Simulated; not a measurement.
Rf IX, 96 electrons, occupied as [Rn] 5f10. Method: Dirac Kohn-Sham, PBE, spin-unpolarised, spherical densities, point nucleus; open shells are shared between the two j in proportion to 2j + 1; speed of light set to 171.295 atomic units (1.25 times the physical value, a model run); computed with a radial shooting solver on a logarithmic mesh with Libxc functionals.

Unscreened Slater integrals over Kohn-Sham orbitals (eV). Large and small components are both included.

F0(6p3/2,6p3/2): 18.172
F2(6p3/2,6p3/2): 10.074
F0(6p3/2,5f7/2): 21.171
F2(6p3/2,5f7/2): 8.6269
G2(6p3/2,5f7/2): 4.0323
G4(6p3/2,5f7/2): 3.2734
F0(6p3/2,5f5/2): 21.227
F2(6p3/2,5f5/2): 8.5560
G2(6p3/2,5f5/2): 3.9003
G4(6p3/2,5f5/2): 3.1840
F0(6p3/2,6p1/2): 18.854
G2(6p3/2,6p1/2): 10.106
F0(5f7/2,5f7/2): 29.298
F2(5f7/2,5f7/2): 14.993
F4(5f7/2,5f7/2): 9.9909
F6(5f7/2,5f7/2): 7.4184
F0(5f7/2,5f5/2): 29.482
F2(5f7/2,5f5/2): 15.082
F4(5f7/2,5f5/2): 10.050
G2(5f7/2,5f5/2): 15.061
G4(5f7/2,5f5/2): 10.038
G6(5f7/2,5f5/2): 7.4543
F0(5f7/2,6p1/2): 22.517
G4(5f7/2,6p1/2): 4.1811
F0(5f5/2,5f5/2): 29.669
F2(5f5/2,5f5/2): 15.177
F4(5f5/2,5f5/2): 10.115
F0(5f5/2,6p1/2): 22.586
G2(5f5/2,6p1/2): 5.1770
F0(6p1/2,6p1/2): 19.667

Run time: the calculation behind this took 0.27 s of wall time on one thread (processor not recorded).
